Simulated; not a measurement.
A set of 12 reactions (ligand exchange), with CCSD(T)/CBS values in kJ/mol:

```json
{"reaction": "`CC[SiH2]F` + `NC[SiH3]` → `F[SiH2]NC[SiH3]` + `CC`", "ΔE": "-71.3"}
{"reaction": "`[CH3][Sn]([CH3])([CH3])[Br]` + HCl → `[CH3][Sn]([CH3])([CH3])[Cl]` + HBr", "ΔE": "16.7"}
{"reaction": "`[BH2][Al]([CH3])[CH2]C` + `[SiH3]N[SiH2]Cl` → `BN([SiH3])[SiH2]Cl` + `C[CH2][AlH][CH3]`", "ΔE": "-153.5"}
{"reaction": "`N#[C][Al]([Cl])[Cl]` + NH₃ → `[NH2][Al]([Cl])[Cl]` + `C#N`", "ΔE": "-36.3"}
{"reaction": "`N[SiH](O)[SbH2]` + `[SiH3]S` → `N[SiH](O)S[SiH3]` + `[SbH3]`", "ΔE": "-47.8"}
{"reaction": "`N[SiH2]O[SiH2][SiH3]` + `C=N` → `C=N[SiH2]N` + `O[SiH2][SiH3]`", "ΔE": "85.3"}
{"reaction": "`[GaH2][CH]1CO1` + `NB1CS1` → `[GaH2][NH]B1CS1` + `C1CO1`", "ΔE": "-74.3"}
{"reaction": "`CC[O][GeH]([CH3])[F]` + H–F → `[CH3][GeH]([F])[F]` + `CCO`", "ΔE": "-20.8"}
{"reaction": "`O=[C]([AlH2])O[SiH3]` + `N[SiH2]S` → `N[SiH2][S][AlH2]` + `O=CO[SiH3]`", "ΔE": "-139.1"}
{"reaction": "`[CH3][GaH][GeH2][F]` + `OCF` → `[CH3][GaH][O]CF` + `[F][GeH3]`", "ΔE": "-42.2"}
{"reaction": "`BOB[SiH2][AlH2]` + CH₃NH₂ → `CN[SiH2][AlH2]` + `BOB`", "ΔE": "-39.4"}
{"reaction": "`[BH2][AlH][O][SiH3]` + `N=C(O)[SiH3]` → `N=C([SiH3])O[SiH3]` + `[BH2][AlH][OH]`", "ΔE": "24.2"}
```

Program: an electronic-structure code. Geometries: PBE0-D4/def2-TZVP. ΔE: electronic, gas phase. CBS: MP2 limit from def2 TZ/QZ plus the TZ coupled-cluster correction, frozen cores. This one scheme is used for every species. Functionals use def2-TZVPP. B3LYP here is the variant with VWN-RPA as its local correlation; programs differ in this. def2 core potentials past Kr. For Br, Ga, Ge, Sb, Sn outer-core shells are correlated without core-valence functions, which leaves a few kJ/mol of doubt a bond. Scalar relativity is left out up to krypton. One conformer a species, not always the lowest.

(1) Give the mean, mean absolute and largest difference (level minus CCSD(T)/CBS, kJ/mol) for: r2SCAN-D4, PBE0-D4, B3LYP-D4, ωB97X-V, B2PLYP, r2SCAN, PBE0, HF/def2-TZVPP, MP2/def2-TZVPP, CCSD(T)/def2-TZVPP, HF/def2-QZVPP, HF/CBS(def2), MP2/CBS(def2), CCSD/CBS(def2). (Estimate.)

The largest T1 diagnostic in the set is 0.017, for `BOB[SiH2][AlH2]` (customary mark 0.02).

CCSD(T)/CBS is a level of theory with its own doubt, and the functionals carry their triple-zeta basis error, so these figures describe this set and don't rank the functionals.

## Answers

(1) The calculation gave: 
| level | mean | mean absolute | largest |
| --- | --- | --- | --- |
| r2SCAN-D4 | -0.5 | 4.2 | 16.4 |
| PBE0-D4 | 2.0 | 5.1 | 17.4 |
| B3LYP-D4 | -0.2 | 3.5 | -8.5 |
| ωB97X-V | -1.3 | 2.9 | -10.6 |
| B2PLYP | -1.4 | 2.8 | -10.8 |
| r2SCAN | -0.4 | 4.7 | 16.7 |
| PBE0 | 2.6 | 7.2 | 18.8 |
| HF/def2-TZVPP | -4.5 | 8.3 | -22.7 |
| MP2/def2-TZVPP | -3.8 | 4.1 | -10.4 |
| CCSD(T)/def2-TZVPP | -1.1 | 1.7 | -4.4 |
| HF/def2-QZVPP | -4.8 | 8.8 | -23.9 |
| HF/CBS(def2) | -4.8 | 8.9 | -24.0 |
| MP2/CBS(def2) | -2.6 | 3.5 | -9.1 |
| CCSD/CBS(def2) | 0.0 | 1.3 | -3.5 |

Wall times of runs on species here (2 to 15 atoms): PBE0-D4/def2-TZVPP single point (48 runs), 0.15 to 14 s each on 2 to 4 threads, plus one NVIDIA H100 GPU for 4 of the runs; B3LYP-D4/def2-TZVPP single point (48 runs), 0.25 to 12 s each on 2 to 4 threads, plus one NVIDIA H100 GPU for 4 of the runs; wB97X-V/def2-TZVPP single point (48 runs), 0.4 to 15 s each on 2 to 4 threads, plus one NVIDIA H100 GPU for 4 of the runs; MP2/def2-QZVPP single point (38 runs), 4.3 to 34 s each on 2 to 4 threads, plus one NVIDIA H100 GPU for 5 of the runs; PBE0-D4/def2-TZVP relaxation (48 runs), 0.65 s to 3.4 min each on 2 to 4 threads, plus one NVIDIA H100 GPU for 6 of the runs; PBE0-D4/def2-TZVP vibrational analysis (39 runs), 1.2 s to 3.6 min each on 2 to 4 threads, plus one NVIDIA H100 GPU for 4 of the runs. They ran on various AMD EPYC, Arm Neoverse and Intel Xeon processors (where recorded). Some hosts and some GPUs were shared, and the program was a development build.
